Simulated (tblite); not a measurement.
**Question.** Write Cartesian coordinates for InChI=1S/C3H12O3Si2/c1-2-3-7-6-8(4)5/h4-5,8H,2-3,7H2,1H3 as optimised with GFN2-xTB.

**Answer.** 
```
atom  x, y, z in Å
C1    -2.726    1.137   -0.340
C2    -1.474    0.289   -0.539
C3    -1.281   -0.718    0.594
Si4    0.280   -1.782    0.398
O5     1.619   -0.868    0.359
Si6    2.588    0.374    0.006
O7     1.741    1.603   -0.619
O8     3.679   -0.045   -1.127
H9    -2.665    1.691    0.595
H10   -3.614    0.509   -0.307
H11   -2.841    1.852   -1.153
H12   -0.601    0.940   -0.589
H13   -1.549   -0.242   -1.491
H14   -2.160   -1.364    0.652
H15   -1.237   -0.173    1.540
H16    0.498   -2.645    1.561
H17    0.248   -2.545   -0.855
H18    3.207    0.747    1.264
H19    2.130    2.118   -1.320
H20    4.151   -0.867   -1.043
```

Orientation and origin are arbitrary. Atoms count from 1 in this order. Of the pairs four or more bonds apart, O7···H12 is among the closest relative to their van der Waals radii: 2.43 Å, 89 % of the sum of Bondi's values. Si4 (oxygen-bound silicon) is distorted tetrahedral (angles from 103.2° to 112.1°). O7 (silanol oxygen) is bent (angle 118.7°). Si6 (oxygen-bound silicon) is distorted tetrahedral (angles from 105.3° to 112.6°).

Bonds between heavy atoms (Å): C1–C2 1.525, C2–C3 1.529, C3–Si4 1.899, Si4–O5 1.621, O5–Si6 1.614, Si6–O7 1.618, Si6–O8 1.627.

Computed geometry: GFN2-xTB, gas phase.

Point group: C1 (no symmetry element, even within 0.4 Å). Its lowest GFN2-xTB frequency is 6i cm⁻¹, too small to tell a flat minimum from a shallow saddle. The numbers are those of one conformer (C1–C2–C3–Si4 -179°, C2–C3–Si4–O5 60°, C3–Si4–O5–Si6 -39°, Si4–O5–Si6–O7 12°, O5–Si6–O7–H -143°).

The run took 3.2 s on one thread of an Arm Neoverse N1 (shared host). That covers the optimisation of the geometry.
